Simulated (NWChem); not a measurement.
```
       SMILES  formula  geometry optimised at
-  ----------  -------  ---------------------
A   C(Cl)(C)C   C3H7Cl          PBE0/def2-SVP
B        FCCl   CH2ClF          PBE0/def2-SVP
C      O=BB=O     B2O2          PBE0/def2-SVP
D  FC=C(Cl)Cl  C2HCl2F          PBE0/def2-SVP
```

### Question
Rank by dipole moment, lowest first, as NWChem gives it at B3LYP/6-311++G**. Flexible species stand in one conformer each, which need not be the lowest.

### Answer
C (0.00 D), D (1.23 D), B (1.93 D), A (2.27 D)
